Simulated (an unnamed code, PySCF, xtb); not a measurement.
The same groups moved round the core (azulene cyano). Gas-phase values, no solvent. Strings in code marks are SMILES.

Quantity: electronic energy of isomers of C11H7N relative to `N#Cc1ccc2cccccc1-2`, in eV. The restricted reference of `N#Cc1cc2cccccc-2c1`, `N#Cc1ccc2cccccc1-2`, `N#Cc1cccc2cccc-2c1` and `N#Cc1ccccc2cccc1-2` is unstable towards unrestricted orbitals.

Level 1: frozen-core MP2/cc-pVDZ // B3LYP-D3(BJ)/def2-SVP (unnamed code)
Level 2: frozen-core MP2/6-31G* // B3LYP-D3(BJ)/def2-SVP (PySCF)
Level 3: HF/6-31G* // B3LYP-D3(BJ)/def2-SVP (PySCF)
Level 4: GFN2-xTB (xtb)

| species | level 1 | level 2 | level 3 | level 4 |
|---|---|---|---|---|
| `N#Cc1cc2cccccc-2c1` | 0.111 | 0.120 | 0.132 | 0.092 |
| `N#Cc1cccc2cccc-2c1` | … | … | 0.256 | 0.143 |
| `N#Cc1ccccc2cccc1-2` | … | 0.216 | 0.383 | 0.191 |

### Question
Complete the blanks.

### Answer

- `N#Cc1cccc2cccc-2c1`, level 1: 0.212
- `N#Cc1cccc2cccc-2c1`, level 2: 0.216
- `N#Cc1ccccc2cccc1-2`, level 1: 0.197
